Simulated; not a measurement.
Reactions of `CCCC(=O)OC`.

Gas-phase electronic energies from the program, PBE0-D4/def2-TZVP geometries. CCSD(T)/CBS is the MP2 limit (def2-TZVPP, def2-QZVPP) plus CCSD(T) − MP2 in def2-TZVPP, frozen cores. This one scheme is used for every species. Functionals use def2-TZVPP. Elements past krypton have def2 core potentials. For Ge, Se, Te outer-core shells are correlated without core-valence functions, which leaves a few kJ/mol of doubt a bond. Scalar relativity is left out up to krypton. Each species was taken in one conformer, which may not be the lowest.

```json
{"reaction": "`CCCC(=O)OC` + CH₄ → `CCC(=O)OC` + `CC`", "B2PLYP (kcal/mol)": "1.5", "CCSD/CBS(def2) (kcal/mol)": "1.8", "MP2/CBS(def2) (kcal/mol)": "2.3"}
{"reaction": "`CCCC(=O)OC` + `SS` → `CCSS` + `COC(C)=O`", "B2PLYP (kcal/mol)": "-2.6", "CCSD/CBS(def2) (kcal/mol)": "-1.5", "MP2/CBS(def2) (kcal/mol)": "-3.4"}
{"reaction": "`CCCC(=O)OC` + H₂Te → `CC[TeH]` + `COC(C)=O`", "B2PLYP (kcal/mol)": "-1.0", "CCSD/CBS(def2) (kcal/mol)": "-0.8", "MP2/CBS(def2) (kcal/mol)": "-2.9"}
{"reaction": "`CCCC(=O)OC` + `C=CC` → `C=C(C)C` + `CCC(=O)OC`", "B2PLYP (kcal/mol)": "-3.6", "CCSD/CBS(def2) (kcal/mol)": "-3.2", "MP2/CBS(def2) (kcal/mol)": "-4.0"}
{"reaction": "`CCCC(=O)OC` + `[SiH3][NH][GeH3]` → `C[N]([SiH3])[GeH3]` + `CCCC(=O)O`", "B2PLYP (kcal/mol)": "0.9", "CCSD/CBS(def2) (kcal/mol)": "0.1", "MP2/CBS(def2) (kcal/mol)": "-1.3"}
{"reaction": "`CCCC(=O)OC` + `OBO` → `COBO` + `CCC(=O)OC`", "B2PLYP (kcal/mol)": "11.5", "CCSD/CBS(def2) (kcal/mol)": "12.9", "MP2/CBS(def2) (kcal/mol)": "14.3"}
{"reaction": "`CCCC(=O)OC` + H₂S → `CCCS` + `COC=O`", "B2PLYP (kcal/mol)": "8.7", "CCSD/CBS(def2) (kcal/mol)": "9.7", "MP2/CBS(def2) (kcal/mol)": "8.3"}
{"reaction": "`CCCC(=O)OC` + NH₃ → `CCCC(N)=O` + CH₃OH", "B2PLYP (kcal/mol)": "3.8", "CCSD/CBS(def2) (kcal/mol)": "4.1", "MP2/CBS(def2) (kcal/mol)": "4.0"}
{"reaction": "`CCCC(=O)OC` + `N#CC[SeH]` → `C[Se]CC#N` + `CCCC(=O)O`", "B2PLYP (kcal/mol)": "-11.6", "CCSD/CBS(def2) (kcal/mol)": "-12.3", "MP2/CBS(def2) (kcal/mol)": "-15.0"}
{"reaction": "`CCCC(=O)OC` + `C#CCO` → `C#CCOC(=O)OC` + `CCC`", "B2PLYP (kcal/mol)": "-4.3", "CCSD/CBS(def2) (kcal/mol)": "-2.7", "MP2/CBS(def2) (kcal/mol)": "-2.7"}
```

Give the CCSD(T)/CBS values in the same order. (An estimate is asked.)

Computed: 2.1, -2.1, -1.3, -3.4, -0.2, 13.1, 9.3, 4.5, -12.8, -2.7 kcal/mol.

Largest T1 diagnostic: 0.015, for `COC=O`.

Wall-clock times of runs on species here (3 to 17 atoms): PBE0-D4/def2-TZVPP single point (27 runs), 0.25 to 20 s each on 2 to 4 threads, plus one NVIDIA H100 GPU for 4 of the runs; PBE0-D4/def2-TZVP relaxation (27 runs), 0.6 s to 3 min each on 2 to 4 threads, plus one NVIDIA H100 GPU for 5 of the runs; MP2/def2-QZVPP single point (17 runs), 4.7 to 84 s each on 2 to 4 threads, plus one NVIDIA H100 GPU for 5 of the runs; PBE0-D4/def2-TZVP vibrational analysis (21 runs), 1.5 s to 9.5 min each on 2 to 4 threads, plus one NVIDIA H100 GPU for 2 of the runs. They ran on various AMD EPYC, Arm Neoverse and Intel Xeon processors (where recorded). Some hosts and some GPUs were shared with other jobs. The program was a development build.
